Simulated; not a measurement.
Consider the redistribution: `CC(C)[O][GaH][F]` + `[F][Ti]([F])([Cl])[I]` → `CC(C)[O][GaH][Cl]` + `[F][Ti]([F])([F])[I]`.

Program: an electronic-structure code. Geometries: PBE0-D4/def2-TZVP. ΔE: electronic, gas phase. CCSD(T)/CBS adds triple-zeta CCSD(T) − MP2 to the extrapolated MP2 energy (def2 sets, frozen cores). DFT in def2-TZVPP. B3LYP here is the variant with VWN-RPA as its local correlation; programs differ in this. Elements past krypton have def2 core potentials. For Ga, I, Ti outer-core shells are correlated without core-valence functions, which leaves a few kJ/mol of doubt a bond. Scalar relativity is left out up to krypton. One conformer a species, not always the lowest.

| level | ΔE (kcal/mol) | difference from CCSD(T)/CBS |
| --- | --- | --- |
| PBE-D4 | -11.8 | -1.6 |
| r2SCAN-D4 | -11.6 | -1.4 |
| PBE0-D4 | -12.3 | -2.1 |
| B3LYP-D4 | -11.4 | -1.2 |
| ωB97X-V | -13.1 | -2.9 |
| ωB97M-V | -12.6 | -2.4 |
| B2PLYP | -9.9 | 0.3 |
| PBE | -11.7 | -1.5 |
| r2SCAN | -11.5 | -1.3 |
| PBE0 | -12.2 | -2.0 |
| B3LYP | -11.3 | -1.1 |
| HF/def2-TZVPP | -13.9 | -3.7 |
| MP2/def2-TZVPP | -8.9 | 1.3 |
| SCS-MP2/def2-TZVPP | -9.7 | 0.5 |
| CCSD/def2-TZVPP | -12.2 | -2.0 |
| CCSD(T)/def2-TZVPP | -10.7 | -0.5 |
| HF/def2-QZVPP | -13.5 | -3.3 |
| MP2/def2-QZVPP | -8.5 | 1.7 |
| SCS-MP2/def2-QZVPP | -9.4 | 0.8 |
| HF/CBS(def2) | -13.5 | -3.3 |
| MP2/CBS(def2) | -8.4 | 1.8 |
| CCSD/CBS(def2) | -11.7 | -1.5 |
| CCSD(T)/CBS | -10.2 | 0 |

Largest T1 diagnostic among the species: 0.023, so the coupled-cluster value is less sure than usual.

In def2-TZVPP, CCSD(T) changes the Hartree–Fock value by +3.2 kcal/mol (the triples alone add +1.4 kcal/mol) and MP2 changes it by +5.0 kcal/mol.

CCSD(T)/CBS has its own doubt, a few kJ/mol and more with outer-core shells, so smaller differences from it don't rank the levels.

Wall-clock times of runs on species here (5 to 14 atoms): PBE-D4/def2-TZVPP single point (4 runs), 1.4 to 9.1 s each on 2 to 4 threads, plus one NVIDIA H100 GPU for 2 of the runs; PBE0-D4/def2-TZVP vibrational analysis (2 runs), 55 to 89 s each on 4 threads. They ran on various AMD EPYC, Arm Neoverse and Intel Xeon processors. The hosts and some GPUs were shared, and the program was a development build.
